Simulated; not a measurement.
Born–Oppenheimer molecular dynamics of Ge2H6 (8 atoms, charge 0, multiplicity 1). It starts from a relaxed structure.

The calculation used RKS PBE0-D4/def2-mTZVP.

| Property | Result |
| --- | --- |
| ensemble | NVE (velocity Verlet) |
| time step | 0.5 fs |
| steps asked | 150 |
| starting velocities drawn for | 1000 K |
| seed | 641426 |

Frames 5 fs apart, positions in Å, forces in eV/Å.

Velocities at 0 fs (Å/ps):

```
Ge 0.13 1.46 1.71
H 22.91 24.81 1.05
H 47.57 6.53 6.47
H 17.32 19.20 -32.05
Ge -0.13 -1.48 -2.12
H 5.64 -37.51 -5.81
H -65.42 -12.61 18.24
H -28.01 0.97 42.23
```

```xyz
8
Properties=species:S:1:pos:R:3:forces:R:3 time_fs=0 energy_less_start_eV=0.000 T=1000
Ge 0.006 0.011 0.005 0.00 0.00 0.00
H 0.090 -0.003 1.541 0.01 0.00 0.00
H 1.437 0.076 -0.558 0.00 0.00 -0.01
H -0.744 1.282 -0.429 0.00 0.00 0.01
Ge -1.137 -1.970 -0.804 0.00 0.00 0.00
H -1.904 -2.655 0.340 -0.01 0.00 0.00
H -2.142 -1.600 -1.908 0.01 0.00 0.00
H -0.128 -2.977 -1.383 0.00 0.00 0.01
8
Properties=species:S:1:pos:R:3:forces:R:3 time_fs=5 energy_less_start_eV=0.407 T=477
Ge 0.008 0.018 0.012 1.38 0.73 -0.74
H 0.192 0.118 1.543 -0.33 -0.08 -0.08
H 1.579 0.097 -0.501 -1.43 -0.25 0.27
H -0.642 1.340 -0.569 0.15 -0.61 0.36
Ge -1.139 -1.976 -0.814 -2.02 0.34 0.66
H -1.864 -2.814 0.306 0.18 0.57 0.01
H -2.402 -1.674 -1.782 1.22 -0.11 0.39
H -0.196 -3.033 -1.231 0.85 -0.58 -0.88
8
Properties=species:S:1:pos:R:3:forces:R:3 time_fs=10 energy_less_start_eV=0.504 T=352
Ge 0.014 0.028 0.018 -0.13 -0.27 0.05
H 0.217 0.220 1.532 -0.54 -0.15 0.07
H 1.452 0.061 -0.399 0.81 -0.31 -0.51
H -0.522 1.286 -0.639 -0.44 0.29 0.00
Ge -1.147 -1.983 -0.822 0.94 -1.38 1.06
H -1.788 -2.853 0.284 0.05 0.34 0.49
H -2.423 -1.764 -1.597 -0.04 0.29 -0.84
H -0.120 -3.165 -1.257 -0.66 1.19 -0.32
8
Properties=species:S:1:pos:R:3:forces:R:3 time_fs=15 energy_less_start_eV=0.280 T=639
Ge 0.019 0.037 0.024 -0.17 -0.38 -0.40
H 0.122 0.288 1.535 -0.39 -0.15 0.07
H 1.469 -0.048 -0.397 0.54 -0.19 -0.24
H -0.488 1.280 -0.701 -0.27 0.22 0.02
Ge -1.153 -1.993 -0.826 0.68 -0.47 1.33
H -1.696 -2.810 0.366 0.02 0.16 0.28
H -2.435 -1.793 -1.585 -0.23 0.30 -0.72
H -0.160 -3.065 -1.372 -0.18 0.52 -0.35
8
Properties=species:S:1:pos:R:3:forces:R:3 time_fs=20 energy_less_start_eV=0.311 T=601
Ge 0.024 0.045 0.028 0.84 -0.17 -1.40
H -0.061 0.319 1.548 -0.01 -0.18 -0.18
H 1.595 -0.191 -0.446 -1.38 0.33 0.59
H -0.513 1.313 -0.750 0.27 -0.46 0.38
Ge -1.156 -2.004 -0.826 -1.43 1.10 1.11
H -1.597 -2.727 0.500 0.07 0.03 -0.55
H -2.475 -1.758 -1.720 0.92 -0.02 0.62
H -0.221 -2.862 -1.585 0.73 -0.63 -0.57
8
Properties=species:S:1:pos:R:3:forces:R:3 time_fs=25 energy_less_start_eV=0.361 T=536
Ge 0.032 0.053 0.028 -0.96 -0.84 -0.61
H -0.249 0.307 1.525 0.25 -0.16 -0.10
H 1.462 -0.267 -0.376 0.43 0.24 0.25
H -0.490 1.269 -0.729 0.07 0.28 -0.14
Ge -1.163 -2.013 -0.824 1.37 0.79 -0.53
H -1.490 -2.647 0.531 -0.18 -0.63 -0.23
H -2.346 -1.720 -1.744 -0.39 0.08 0.22
H -0.170 -2.755 -1.874 -0.59 0.25 1.15
8
Properties=species:S:1:pos:R:3:forces:R:3 time_fs=30 energy_less_start_eV=0.449 T=423
Ge 0.035 0.057 0.026 -1.95 -0.99 -0.42
H -0.382 0.259 1.484 0.28 -0.02 0.20
H 1.439 -0.297 -0.248 1.31 0.06 0.07
H -0.444 1.278 -0.733 0.08 0.38 -0.26
Ge -1.167 -2.018 -0.822 1.72 1.38 -0.35
H -1.421 -2.706 0.503 -0.25 -0.71 -0.06
H -2.305 -1.661 -1.718 -1.06 0.14 -0.04
H -0.220 -2.619 -1.935 -0.14 -0.24 0.85
8
Properties=species:S:1:pos:R:3:forces:R:3 time_fs=35 energy_less_start_eV=0.413 T=471
Ge 0.034 0.059 0.022 0.38 -0.88 -0.67
H -0.449 0.208 1.479 0.28 0.16 0.04
H 1.644 -0.295 -0.098 -1.45 0.54 0.22
H -0.373 1.353 -0.782 0.32 -0.51 0.29
Ge -1.165 -2.019 -0.821 -1.13 1.99 0.89
H -1.407 -2.913 0.442 -0.07 0.12 -0.62
H -2.461 -1.584 -1.673 0.60 -0.40 0.85
H -0.276 -2.553 -1.840 1.07 -1.02 -1.00
8
Properties=species:S:1:pos:R:3:forces:R:3 time_fs=40 energy_less_start_eV=0.154 T=802
Ge 0.033 0.057 0.017 -0.06 -1.07 0.38
H -0.454 0.193 1.483 0.05 0.24 -0.15
H 1.577 -0.184 0.095 -0.42 0.04 -0.13
H -0.239 1.338 -0.781 -0.09 -0.03 -0.06
Ge -1.166 -2.014 -0.818 0.98 0.33 -0.49
H -1.412 -3.107 0.259 0.03 0.34 -0.06
H -2.515 -1.586 -1.461 0.26 -0.19 0.05
H -0.166 -2.671 -1.884 -0.75 0.34 0.46
8
Properties=species:S:1:pos:R:3:forces:R:3 time_fs=45 energy_less_start_eV=0.464 T=405
Ge 0.031 0.052 0.013 -1.49 -0.99 0.56
H -0.451 0.233 1.461 -0.35 0.27 0.02
H 1.463 -0.067 0.271 1.67 -0.48 -0.08
H -0.125 1.316 -0.795 -0.37 0.31 -0.38
Ge -1.163 -2.008 -0.816 2.01 -0.27 -0.30
H -1.410 -3.229 0.067 0.10 0.14 0.71
H -2.536 -1.623 -1.238 -0.76 0.31 -0.70
H -0.189 -2.736 -1.866 -0.80 0.70 0.16
8
Properties=species:S:1:pos:R:3:forces:R:3 time_fs=50 energy_less_start_eV=0.530 T=320
Ge 0.026 0.044 0.010 1.03 -0.05 0.83
H -0.520 0.335 1.432 -0.25 0.13 -0.22
H 1.608 -0.048 0.404 -1.13 -0.27 -0.64
H -0.089 1.337 -0.877 -0.18 -0.60 0.16
Ge -1.156 -2.002 -0.815 -1.25 0.50 1.13
H -1.384 -3.300 0.024 0.20 0.61 0.55
H -2.663 -1.609 -1.152 0.91 -0.05 -0.18
H -0.364 -2.666 -1.848 0.66 -0.27 -1.63
8
Properties=species:S:1:pos:R:3:forces:R:3 time_fs=55 energy_less_start_eV=0.160 T=795
Ge 0.023 0.035 0.010 0.37 -0.16 0.77
H -0.647 0.464 1.355 0.01 -0.11 -0.30
H 1.556 -0.094 0.403 -0.69 -0.18 -0.37
H -0.099 1.244 -0.939 -0.07 -0.20 -0.12
Ge -1.151 -1.995 -0.811 0.14 -0.31 -0.57
H -1.309 -3.242 0.108 0.26 0.42 0.16
H -2.626 -1.595 -1.120 0.34 0.05 -0.09
H -0.458 -2.604 -2.108 -0.36 0.48 0.52
```

Of the whole run (75 fs, mean temperature of the second half 574 K): The conserved energy stayed within 0.35 meV per atom of its start (net change 0.3 meV per atom), so the integration is sound. Over the second half the temperature averaged 0.57 of the 1000 K drawn at the start: a run that starts near a minimum puts about half its kinetic energy into the potential. A run of 0.075 ps of so small a system gives no equilibrium averages.

Run time: 10 min on 1 thread of Arm Neoverse V1 (shared host), peak memory 0.19 GiB.
